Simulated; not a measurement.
Calculated with an electronic-structure code (gas phase, PBE0-D4/def2-TZVP geometries, no zero-point term in ΔE). CBS: MP2 limit from def2 TZ/QZ plus the TZ coupled-cluster correction, frozen cores. DFT in def2-TZVPP. B3LYP here is the variant with VWN-RPA as its local correlation; programs differ in this. Each species was taken in one conformer, which may not be the lowest.

Consider the isomerisation: `CCOB(F)Cl` → `CC(O)(F)BCl`.

| level | ΔE (kJ/mol) |
| --- | --- |
| PBE-D4 | 318.2 |
| B3LYP-D4 | 331.7 |
| MP2/def2-TZVPP | 339.8 |
| HF/CBS(def2) | 346.0 |

Question: What does CCSD(T)/CBS give? (An estimate is asked.)

Answer: Computed: +330.8 kJ/mol. The listed levels differ from it by -12.6, 0.9, 9.0, 15.2 kJ/mol.

Largest T1 diagnostic among the species: 0.012.

In def2-TZVPP, CCSD(T) changes the Hartree–Fock value by −12.5 kJ/mol (the triples alone add −2.4 kJ/mol) and MP2 changes it by −4.1 kJ/mol. From PBE to PBE0 (25 % exact exchange), in def2-TZVPP and without D4, ΔE moves by +7.1 kJ/mol.

CCSD(T)/CBS has its own doubt, a few kJ/mol and more with outer-core shells, so smaller differences from it don't rank the levels.

Wall-clock times of runs on species here (11 atoms): PBE-D4/def2-TZVPP single point (2 runs), 3.2 to 3.3 s each; CCSD(T)/def2-TZVPP single point (2 runs), 3.5 to 5.5 min each. They ran on 4 threads of AMD EPYC 7B13 or Arm Neoverse V1. The hosts were shared with other jobs. The program was a development build.
